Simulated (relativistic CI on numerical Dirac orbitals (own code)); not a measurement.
Radial Dirac CI calculation of Tc²⁶⁺.

Command:

```sh
python run_levels.py task.json out
```

Input:

```
atom Tc  Z=43  charge=26  electrons=17
nucleus A=97  rms_radius_fm=4.4112
hamiltonian dirac-coulomb  breit=off  qed=on  c_scale=1
orbitals kli  potential=per-configuration
slater_scale 1
correlation none
mixing on
grid step=0.0125 r_max=4.3
scf mixing=0.4 start=green max_iterations=150 tolerance=1e-06 node_fill=0.05
configurations
  [Ne] 3s2 3p5
  [Ne] 3s 3p6
  [Ne] 3s2 3p4 3d
  [Ne] 3s2 3p3 3d2
  [Ne] 3s 3p5 3d
end
```

Output:

```
SCF 1: [Ne] 3s2 3p5
 iter      energy (Ha)   residual   last orbital (Ha)
    1     -3801.406503   4.02e+00    -72.30500
    2     -3822.475174   2.30e+00    -62.91893
    3     -3832.563304   6.15e-02    -52.12090
    4     -3832.566547   3.40e-02    -52.24230
    5     -3832.569585   2.27e-04    -52.06122
    6     -3832.569584   8.06e-05    -52.06238
    7     -3832.569587   5.27e-06    -52.06292
    8     -3832.569587   1.33e-06    -52.06291
    9     -3832.569587   2.83e-08    -52.06290
SCF 2: [Ne] 3s 3p6
 iter      energy (Ha)   residual   last orbital (Ha)
    1     -3796.402155   4.05e+00    -72.30500
    2     -3818.045139   2.32e+00    -62.81343
    3     -3828.357269   6.35e-02    -51.92889
    4     -3828.362197   3.21e-02    -52.05394
    5     -3828.364751   1.30e-04    -51.87121
    6     -3828.364756   1.27e-04    -51.87225
    7     -3828.364760   5.65e-06    -51.87172
    8     -3828.364760   9.15e-08    -51.87169
SCF 3: [Ne] 3s2 3p4 3d
 iter      energy (Ha)   residual   last orbital (Ha)
    1     -3795.401082   4.03e+00    -69.98439
    2     -3817.218999   2.31e+00    -59.36319
    3     -3827.607266   6.91e-02    -47.43066
    4     -3827.614678   3.73e-02    -47.59200
    5     -3827.618123   2.66e-04    -47.38144
    6     -3827.618117   1.13e-04    -47.38258
    7     -3827.618120   4.63e-06    -47.38334
    8     -3827.618120   4.02e-06    -47.38334
    9     -3827.618120   2.26e-08    -47.38331
SCF 4: [Ne] 3s2 3p3 3d2
 iter      energy (Ha)   residual   last orbital (Ha)
    1     -3789.179124   4.07e+00    -69.98439
    2     -3811.789087   2.33e+00    -59.22442
    3     -3822.492944   7.43e-02    -47.19263
    4     -3822.503524   3.88e-02    -47.37314
    5     -3822.507071   1.38e-04    -47.15036
    6     -3822.507076   3.03e-05    -47.15125
    7     -3822.507078   2.77e-06    -47.15133
    8     -3822.507078   4.63e-08    -47.15131
SCF 5: [Ne] 3s 3p5 3d
 iter      energy (Ha)   residual   last orbital (Ha)
    1     -3790.595631   4.05e+00    -69.98439
    2     -3812.985565   2.31e+00    -59.33785
    3     -3823.589239   7.03e-02    -47.42802
    4     -3823.601837   2.22e-02    -47.54870
    5     -3823.601811   4.05e-04    -47.37730
    6     -3823.601822   1.38e-04    -47.37729
    7     -3823.601827   5.53e-06    -47.37681
    8     -3823.601827   1.10e-07    -47.37677
orbital energies (Ha): 1s -811.7737  2s -154.0488  2p1/2 -145.9442  2p3/2 -141.5232  3s -55.9912  3p1/2 -53.0535  3p3/2 -52.0629
configuration averages (Ha): Dirac-Coulomb, Breit, QED
  3s2 3p5                      -3832.569587    0.000000    1.765232
  3s 3p6                       -3828.364760    0.000000    1.744805
  3s2 3p4 3d                   -3827.618120    0.000000    1.764078
  3s2 3p3 3d2                  -3822.507078    0.000000    1.762931
  3s 3p5 3d                    -3823.601827    0.000000    1.743695
levels: no., configuration, term, J, E (cm-1), weight
   1 3s2 3p5                2P*  3/2              0.0  0.98
   2 3s2 3p5                2P*  1/2         213019.1  0.98
   3 3s 3p6                 2S   1/2         871987.3  0.64
   4 3s2 3p4 3d             4D   3/2         961612.4  0.54
   5 3s2 3p4 3d             4D   5/2         965029.4  0.66
   6 3s2 3p4 3d             2P   1/2         986331.5  0.45
   7 3s2 3p4 3d             4D   7/2         988058.8  0.58
   8 3s2 3p4 3d             2F   7/2        1033044.5  0.49
   9 3s2 3p4 3d             4F   9/2        1033216.9  0.76
  10 3s2 3p4 3d             2D   3/2        1063878.9  0.49
  11 3s2 3p4 3d             4P   1/2        1108912.6  0.64
  12 3s2 3p4 3d             4F   5/2        1132510.7  0.43
  13 3s2 3p4 3d             4F   3/2        1138839.6  0.39
  14 3s2 3p4 3d             4D   1/2        1139965.4  0.63
lowest total energy -3831.391083 Ha
end: converged
```

Against the reference input this run has: Breit term off, SCF tolerance 1e-06. The reference run ends at -3828.906898 Ha with Breit and QED terms.
